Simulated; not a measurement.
HFGe, SMILES `[F][GeH]` (charge 0, multiplicity 3).

Cartesian coordinates (Å):
SMILES: [GeH][F]
```xyz
3

F      1.4310    -0.2679     0.0000
Ge    -0.0920     0.6147     0.0000
H     -1.3390    -0.3468     0.0000
```
Charge 0, spin multiplicity 3 (an excited state; the ground state of this germylene is a singlet).

Q: Give the CASSCF energy and the corrected energy for the program with frozen-core SC-NEVPT2@CASSCF(2e,2o)/cc-pVTZ // B3LYP-D3(BJ)/def2-TZVP.

A: 
```yaml
CASSCF energy: -2175.4217 Ha
corrected_energy: -2175.8281 Ha
```
